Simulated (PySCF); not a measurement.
PySCF input file for Ga(F)2(Cl)(NH3) (ClF₂GaH₃N), SMILES N.[F][Ga]([Cl])[F] (of its parts, which are bonded in the computed structure), neutral, multiplicity 1, TDDFT-M06-2X/def2-SVPD. The structure is a stationary point at PBE0-D3(BJ)/def2-SVP. The structure was generated by enumeration; whether it is a known compound was not checked.

```python
import numpy as np
from pyscf import gto, scf, dft, tdscf

mol = gto.M(
    atom='''
    Ga    0.19692335    0.19161970    0.00000000
    F     0.76916633    0.93604422    1.48651236
    F     0.76916640    0.93604424   -1.48651232
    Cl   -0.11256447   -1.93572588   -0.00000001
    N    -1.70728996    0.96863219   -0.00000004
    H    -2.41867141    0.23640517   -0.00000006
    H    -1.83316060    1.55075128   -0.83001660
    H    -1.83316064    1.55075127    0.83001654
    ''',
    basis='def2-SVPD',
    charge=0,
    spin=0,
    symmetry=True,
    max_memory=1600,
    verbose=4,
)
mf = dft.RKS(mol, xc='m06-2x').density_fit(auxbasis='def2-universal-jkfit')
mf.grids.level = 4
mf.conv_tol = 1e-9
mf.max_cycle = 100
mf.kernel()
mf.grids = dft.Grids(mol).set(level=2).build(with_non0tab=True)  # coarser grid for the response kernel
td = tdscf.TDDFT(mf)
td.singlet = True
td.nstates = 10
td.conv_tol = 1e-4
td.positive_eig_threshold = 1e-6
td.kernel(x0=td.get_init_guess(mf, 15))
td.analyze()
tt = tdscf.TDA(mf)
tt.singlet = False
tt.nstates = 4
tt.conv_tol = 1e-4
tt.positive_eig_threshold = 1e-6
tt.kernel(x0=tt.get_init_guess(mf, 9))
tt.analyze(verbose=3)
```

Output:

```
PySCF version 2.14.0

[INPUT] verbose = 4
[INPUT] num. atoms = 8
[INPUT] num. electrons = 76
[INPUT] charge = 0
[INPUT] spin (= nelec alpha-beta = 2S) = 0
[INPUT] symmetry True subgroup None
[INPUT] Mole.unit = angstrom
[INPUT] Symbol           X                Y                Z      unit          X                Y                Z       unit  Magmom
[INPUT]  1 Ga     0.196923350000   0.191619700000   0.000000000000 AA    0.372131199032   0.362108753071   0.000000000000 Bohr   0.0
[INPUT]  2 F      0.769166330000   0.936044220000   1.486512360000 AA    1.453513707937   1.768867216282   2.809101241181 Bohr   0.0
[INPUT]  3 F      0.769166400000   0.936044240000  -1.486512320000 AA    1.453513840218   1.768867254077  -2.809101165592 Bohr   0.0
[INPUT]  4 Cl    -0.112564470000  -1.935725880000  -0.000000010000 AA   -0.212716019657  -3.657991765433  -0.000000018897 Bohr   0.0
[INPUT]  5 N     -1.707289960000   0.968632190000  -0.000000040000 AA   -3.226310439620   1.830449554538  -0.000000075589 Bohr   0.0
[INPUT]  6 H     -2.418671410000   0.236405170000  -0.000000060000 AA   -4.570626550216   0.446741025731  -0.000000113384 Bohr   0.0
[INPUT]  7 H     -1.833160600000   1.550751280000  -0.830016600000 AA   -3.464171476343   2.930495206519  -1.568504052843 Bohr   0.0
[INPUT]  8 H     -1.833160640000   1.550751270000   0.830016540000 AA   -3.464171551932   2.930495187621   1.568503939459 Bohr   0.0

nuclear repulsion = 505.316436002867
point group symmetry = Cs
symmetry origin: [ 1.49188892e-09 -1.74053714e-09 -5.22161166e-09]
symmetry axis x: [1.00000000e+00 2.12116248e-09 1.52966859e-08]
symmetry axis y: [-2.12116248e-09  1.00000000e+00  2.30509567e-10]
symmetry axis z: [-1.52966859e-08 -2.30509481e-10  1.00000000e+00]
num. orbitals of irrep A' = 96
num. orbitals of irrep A" = 59
number of shells = 63
number of NR pGTOs = 251
number of NR cGTOs = 155
basis = def2-SVPD
ecp = {}


[settings echo left out]
init E= -2640.28226706042
HOMO (A') = -0.394965311606987  LUMO (A') = -0.0626680988618347  gap/eV = 9.04227
cycle= 1 E= -2640.69641258095  delta_E= -0.414  |g|= 0.815  |ddm|= 3.84
HOMO (A") = -0.32646336936928  LUMO (A') = -0.0373905367270528  gap/eV = 7.86607
cycle= 2 E= -2640.6344007972  delta_E= 0.062  |g|= 1.09  |ddm|= 1.57
HOMO (A") = -0.373899540427277  LUMO (A') = -0.0285700031588667  gap/eV = 9.39690
cycle= 3 E= -2640.82813373308  delta_E= -0.194  |g|= 0.0492  |ddm|= 0.864
HOMO (A") = -0.389854462690289  LUMO (A') = -0.0245131725079015  gap/eV = 9.94144
cycle= 4 E= -2640.82865043273  delta_E= -0.000517  |g|= 0.0256  |ddm|= 0.12
HOMO (A") = -0.384790456731074  LUMO (A') = -0.0239608834979244  gap/eV = 9.81867
cycle= 5 E= -2640.82880974946  delta_E= -0.000159  |g|= 0.0053  |ddm|= 0.0356
HOMO (A") = -0.38463862687564  LUMO (A') = -0.0239579719386778  gap/eV = 9.81462
cycle= 6 E= -2640.82881434329  delta_E= -4.59e-06  |g|= 0.00199  |ddm|= 0.0102
HOMO (A") = -0.384801356853563  LUMO (A') = -0.0239495034270725  gap/eV = 9.81928
cycle= 7 E= -2640.82881483451  delta_E= -4.91e-07  |g|= 0.000372  |ddm|= 0.00203
HOMO (A") = -0.384750666148536  LUMO (A') = -0.0239477657818776  gap/eV = 9.81795
cycle= 8 E= -2640.82881488065  delta_E= -4.61e-08  |g|= 8.13e-05  |ddm|= 0.000825
HOMO (A") = -0.38474793537721  LUMO (A') = -0.0239429558561426  gap/eV = 9.81800
cycle= 9 E= -2640.82881488302  delta_E= -2.37e-09  |g|= 3.64e-05  |ddm|= 0.000152
HOMO (A") = -0.384748730546606  LUMO (A') = -0.0239437846273134  gap/eV = 9.81800
cycle= 10 E= -2640.82881488336  delta_E= -3.31e-10  |g|= 1.07e-05  |ddm|= 5.09e-05
HOMO (A") = -0.384749279311632  LUMO (A') = -0.0239434179052171  gap/eV = 9.81803
Extra cycle  E= -2640.82881488336  delta_E= -5.46e-12  |g|= 1.02e-05  |ddm|= 2.21e-05
converged SCF energy = -2640.82881488336
tot grids = 75352
Overwritten attributes  positive_eig_threshold  of <class 'pyscf.tdscf.rks.TDDFT'>


******** <class 'pyscf.tdscf.rks.TDDFT'> for <class 'pyscf.df.df_jk.DFSymAdaptedRKS'> ********
nstates = 10 singlet
deg_eia_thresh = 1.000e-03
wfnsym = None
conv_tol = 0.0001
eigh lindep = 1e-12
eigh level_shift = 0
eigh max_cycle = 100


Excitation energies (eV)
[7.40072783 7.46517655 8.45178487 8.57427356 8.64141742 9.17801468
 9.21671369 9.28633828 9.54759979 9.56775854]

** Singlet excitation energies and oscillator strengths **
Excited State   1:   A"      7.40073 eV    167.53 nm  f=0.0421
      38 -> 39        0.60994
      38 -> 40       -0.27836
      38 -> 41        0.10597
      38 -> 44       -0.11677
      38 -> 45        0.11028
Excited State   2:   A'      7.46518 eV    166.08 nm  f=0.0708
      37 -> 39       -0.61477
      37 -> 40        0.26667
      37 -> 41       -0.10420
      37 -> 44        0.11895
      37 -> 45       -0.11038
Excited State   3:  ???      8.45178 eV    146.70 nm  f=0.0005
      38 -> 39        0.30668
      38 -> 40        0.57192
      38 -> 44        0.18141
      38 -> 45       -0.13383
Excited State   4:  ???      8.57427 eV    144.60 nm  f=0.0278
      36 -> 39       -0.32802
      36 -> 40        0.14457
      37 -> 39       -0.25341
      37 -> 40       -0.48343
      37 -> 44       -0.15176
      37 -> 45        0.12888
Excited State   5:  ???      8.64142 eV    143.48 nm  f=0.1788
      35 -> 39       -0.17366
      36 -> 39       -0.54675
      37 -> 39        0.15803
      37 -> 40        0.27083
Excited State   6:  ???      9.17801 eV    135.09 nm  f=0.0350
      34 -> 39        0.56516
      34 -> 40       -0.29551
      34 -> 44       -0.16478
Excited State   7:  ???      9.21671 eV    134.52 nm  f=0.1195
      35 -> 39        0.59643
      35 -> 40       -0.17691
      35 -> 44       -0.12580
Excited State   8:  ???      9.28634 eV    133.51 nm  f=0.0000
      33 -> 39       -0.55767
      33 -> 40        0.29854
      33 -> 44        0.16607
      33 -> 45       -0.10678
      33 -> 47       -0.10557
Excited State   9:  ???      9.54760 eV    129.86 nm  f=0.0017
      37 -> 42        0.36897
      37 -> 46       -0.40544
      37 -> 48       -0.10140
      38 -> 40       -0.10449
      38 -> 41        0.30105
      38 -> 43       -0.13212
      38 -> 44        0.19976
Excited State  10:  ???      9.56776 eV    129.59 nm  f=0.0042
      30 -> 39        0.11864
      36 -> 39        0.15805
      36 -> 40        0.37752
      36 -> 44        0.10946
      37 -> 41        0.23624
      37 -> 44        0.16730
      38 -> 42        0.26818
      38 -> 46       -0.26810

** Transition electric dipole moments (AU) **
state          X           Y           Z        Dip. S.      Osc.
  1        -0.0000      0.0000      0.4817      0.2320      0.0421
  2        -0.6163      0.0843      0.0000      0.3869      0.0708
  3         0.0000     -0.0000     -0.0470      0.0022      0.0005
  4        -0.0400     -0.3616      0.0000      0.1324      0.0278
  5         0.2696     -0.8785      0.0000      0.8444      0.1788
  6         0.0000     -0.0000     -0.3943      0.1555      0.0350
  7        -0.6868     -0.2399      0.0000      0.5292      0.1195
  8        -0.0000      0.0000      0.0006      0.0000      0.0000
  9         0.0000     -0.0000      0.0856      0.0073      0.0017
 10         0.0283     -0.1303      0.0000      0.0178      0.0042

** Transition velocity dipole moments (imaginary part, AU) **
state          X           Y           Z        Dip. S.      Osc.
  1        -0.0000      0.0000      0.1369      0.0187      0.0459
  2        -0.1776      0.0249      0.0000      0.0322      0.0781
  3        -0.0000      0.0000     -0.0206      0.0004      0.0009
  4        -0.0105     -0.1221      0.0000      0.0150      0.0318
  5         0.0907     -0.2964      0.0000      0.0961      0.2018
  6        -0.0000      0.0000     -0.1407      0.0198      0.0391
  7        -0.2496     -0.0875      0.0000      0.0700      0.1377
  8         0.0000     -0.0000      0.0012      0.0000      0.0000
  9         0.0000     -0.0000      0.0359      0.0013      0.0025
 10         0.0108     -0.0490     -0.0000      0.0025      0.0048

** Transition magnetic dipole moments (imaginary part, AU) **
state          X           Y           Z
  1         0.5279      0.0047     -0.0000
  2        -0.0000      0.0000      0.6798
  3        -0.0022     -0.0671     -0.0000
  4        -0.0000      0.0000      0.3393
  5        -0.0000      0.0000      0.3226
  6         0.5161     -0.5321     -0.0000
  7        -0.0000      0.0000     -0.3378
  8        -0.3385     -0.6196      0.0000
  9         0.0577     -0.1846      0.0000
 10         0.0000     -0.0000      0.4367
Overwritten attributes  positive_eig_threshold  of <class 'pyscf.tdscf.rks.TDA'>


******** <class 'pyscf.tdscf.rks.TDA'> for <class 'pyscf.df.df_jk.DFSymAdaptedRKS'> ********
nstates = 4 triplet
deg_eia_thresh = 1.000e-03
wfnsym = None
conv_tol = 0.0001
eigh lindep = 1e-12
eigh level_shift = 0
eigh max_cycle = 100


Excitation energies (eV)
[7.14476539 7.21323671 8.06944588 8.35515416]

** Triplet excitation energies and oscillator strengths **
Excited State   1:   A"      7.14477 eV    173.53 nm  f=0.0000
Excited State   2:   A'      7.21324 eV    171.88 nm  f=0.0000
Excited State   3:   A'      8.06945 eV    153.65 nm  f=0.0000
Excited State   4:   A"      8.35515 eV    148.39 nm  f=0.0000
```

The calculation finished and met its thresholds.
